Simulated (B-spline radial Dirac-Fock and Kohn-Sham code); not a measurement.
## Ionisation of each subshell: Ds⁹⁴⁺

System: Ds⁹⁴⁺, [Ne] 3s2 3p4 (predicted ground configuration); nuclear rms radius 6.0522 fm (A = 282).

Model: Dirac-Fock (average of configuration) total-energy differences with a finite nucleus, the Breit interaction including its frequency dependence, and self-energy and vacuum-polarisation corrections. Program: a B-spline atomic structure program. The model has no electron correlation. Energies are counted from the vacuum level. Subshells whose hole state is unreliable or did not converge are left out.

All terms are in eV, carry their sign (relaxation lowers the binding energy) and add up to the binding energy; ⟨r⟩ is the mean radius of the orbital in the initial state.

```
subshell  −ε (Koopmans)  relaxation    Breit      QED  binding energy  ⟨r⟩ (bohr)
       K       193207.4      -48.30  -907.25  -496.14               ?       0.010
      L1        46699.2       -9.40  -122.46   -95.55         46471.7       0.041
      L2        45742.4      -13.78  -204.19   -19.36         45505.0       0.032
      M1        18372.9       -1.07   -31.00   -24.30         18316.6       0.105
    M2,3        16199.1       -1.04   -30.29    -5.72         16162.0       0.116
```

Problem. Which binding energy belongs in the row of K?

Solution. 191755.7 eV, the sum of the terms in that row (to rounding).

For the deepest level, K (1s), the Breit terms make up -0.473 % of the binding energy, QED -0.259 % and orbital relaxation -0.025 %.

Going to the tabulated ground configuration of the next ion removes an electron from M2,3 (3p), computed at 16162.0 eV. NIST lists 15300 ± 400 eV as the ionisation energy of this species (theoretical), -862.00 eV from the computed value. Where a p, d or f shell is open in either ion the computed value averages over both j values and all terms, while the table refers to the lowest levels; that difference holds spin-orbit splitting (largest in heavy or highly charged ions), term energies where several electrons share open shells, and correlation, and it can reach 10 % or more.
